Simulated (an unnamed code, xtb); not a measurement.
**Two structures of C2H8LiNSi**

We compare X, a singlet given by its coordinates, with Y, a singlet given by its coordinates. Both are isolated molecules in the gas phase, relaxed with B3LYP-D3(BJ)/def2-SVP.

X (Å):

```yaml
atoms:
  - { symbol: C, position_ang: [-0.8405, 0.0790, 0.3727] }
  - { symbol: C, position_ang: [-2.0426, -0.3494, -0.4774] }
  - { symbol: Li, position_ang: [-0.4570, 3.6970, 1.9346] }
  - { symbol: N, position_ang: [-0.0182, 2.1303, 2.5831] }
  - { symbol: Si, position_ang: [-1.2557, 1.3353, 1.7339] }
  - { symbol: H, position_ang: [0.5736, 1.5931, 3.2113] }
  - { symbol: H, position_ang: [-1.8568, 2.5664, 1.0070] }
  - { symbol: H, position_ang: [-2.4156, 0.7386, 2.4926] }
  - { symbol: H, position_ang: [-0.3883, -0.8025, 0.8651] }
  - { symbol: H, position_ang: [-0.0433, 0.5103, -0.2584] }
  - { symbol: H, position_ang: [-1.7702, -1.1013, -1.2369] }
  - { symbol: H, position_ang: [-2.4848, 0.5091, -1.0110] }
  - { symbol: H, position_ang: [-2.8406, -0.7873, 0.1453] }
```

Close contacts (Å): C1–C2 1.53, C1–Si5 1.90, Li3–N4 1.75, Li3–Si5 2.50, N4–Si5 1.70, C1–H9 1.11, C1–H10 1.10, C2–H11 1.10, C2–H12 1.10, C2–H13 1.10, Li3–H7 2.02, N4–H6 1.02, Si5–H7 1.55, Si5–H8 1.51.

Y (Å):

```xyz
13

C    -0.3678   -0.6336   -2.1280
C    -0.4625    1.8197   -0.2913
Li    1.8441    1.6385    0.4828
N     1.6194   -0.0676    0.1641
Si   -0.0020   -0.0534   -0.3616
H     2.0858   -0.9705    0.2075
H    -1.0243   -0.7407    0.5118
H     0.2414   -0.0771   -2.8599
H    -1.4326   -0.5030   -2.3868
H    -0.1274   -1.7042   -2.2428
H    -0.3842    2.2547    0.7262
H     0.1376    2.4309   -0.9953
H    -1.5115    1.9752   -0.5884
```

Close contacts (Å): C1–Si5 1.89, C2–Li3 2.44, C2–Si5 1.93, Li3–N4 1.75, Li3–Si5 2.64, N4–Si5 1.70, C1–H8 1.10, C1–H9 1.10, C1–H10 1.10, C2–H11 1.11, C2–H12 1.11, C2–H13 1.10, N4–H6 1.02, Si5–H7 1.51.

Q: Estimate E(Y) − E(X) at the level CCSD(T)/def2-SVP + ΔMP2/def2-TZVPP.

A: Calculated at CCSD(T)/def2-SVP + ΔMP2/def2-TZVPP: E(Y) − E(X) = −10.9 kcal/mol, so structure Y lies lower.

The same difference at several levels:

```
                             level               geometry  E(Y) − E(X) (kcal/mol)  departure from the last row (kcal/mol)  job, with rough time for the two
             B3LYP-D3(BJ)/def2-SVP  B3LYP-D3(BJ)/def2-SVP                      −9.4                                    +1.4                optimisation, 92 s
                       HF/def2-SVP  B3LYP-D3(BJ)/def2-SVP                      −8.9                                    +2.0           part of the CCSD(T) run
                      MP2/def2-SVP  B3LYP-D3(BJ)/def2-SVP                      −8.8                                    +2.1           part of the CCSD(T) run
                  CCSD(T)/def2-SVP  B3LYP-D3(BJ)/def2-SVP                      −8.0                                    +2.9                      single point
CCSD(T)/def2-SVP + ΔMP2/def2-TZVPP  B3LYP-D3(BJ)/def2-SVP                     −10.9                                                        single point, 38 s
```

The levels shown agree on the order. The largest departure from CCSD(T)/def2-SVP + ΔMP2/def2-TZVPP is that of CCSD(T)/def2-SVP, 2.9 kcal/mol. Levels run at GFN2-xTB geometries aren't shown. The last row adds to CCSD(T) the change of the MP2 difference between the two basis sets, here −2.9 kcal/mol.

With harmonic frequencies from B3LYP-D3(BJ)/def2-SVP (ideal gas, rigid rotor, one conformer each, 400 K, 1 atm): the zero-point term adds −0.5 kcal/mol; ΔH is −10.7 and ΔG −11.9 kcal/mol.

The correlated steps freeze 8 core orbitals; the last core shell of Li is correlated, in a basis made for valence electrons. Run with the unnamed code; the last row on 2 threads of Arm Neoverse V1 on a shared host.
